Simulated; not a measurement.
The plutonium ion Pu82+, 12 electrons, occupied as [Ne] 3s2.

Calculated with a radial shooting solver on a logarithmic mesh with Libxc functionals: non-relativistic Kohn-Sham, TPSS, spin-polarised, spherical densities, point nucleus; meta-GGA in the generalised Kohn-Sham scheme; relativity is left out, which matters for an element this heavy.

Energy parts (eV):
| part | energy |
|---|---|
| total | -481161.39 |
| kinetic | 481147.41 |
| electron-nucleus | -988157.16 |
| Hartree | 30453.49 |
| exchange-correlation | -4605.13 |

Orbitals (lengths in bohr, moments of r in powers of bohr; r(max) is where P^2 peaks):
[
 {"orbital": "1s", "occ.": "2", "eigenvalue (eV)": "-113095.9", "<r^2>": "0.0003450", "r(max)": "0.01068"},
 {"orbital": "2s", "occ.": "2", "eigenvalue (eV)": "-25854.89", "<r^2>": "0.005134", "r(max)": "0.05731"},
 {"orbital": "2p", "occ.": "6", "eigenvalue (eV)": "-25377.98", "<r^2>": "0.003757", "r(max)": "0.04430"},
 {"orbital": "3s", "occ.": "2", "eigenvalue (eV)": "-11004.94", "<r^2>": "0.02676", "r(max)": "0.1475"},
 {"orbital": "3p", "occ.": "0", "eigenvalue (eV)": "-10828.99", "<r^2>": "0.02390", "r(max)": "0.1372"},
 {"orbital": "4s", "occ.": "0", "eigenvalue (eV)": "-6059.119", "<r^2>": "0.08649", "r(max)": "0.2829"}
]

The highest occupied level is 3s at -11004.9 eV. Virial ratio -V/T = 2.00003. The density falls to 0.001 e/bohr^3 at r = 0.44 bohr. The electron density at the nucleus is 6.005e+05 e/bohr^3.

Cost: the calculation behind this needed 0.07 s of wall time on one thread (processor not recorded).
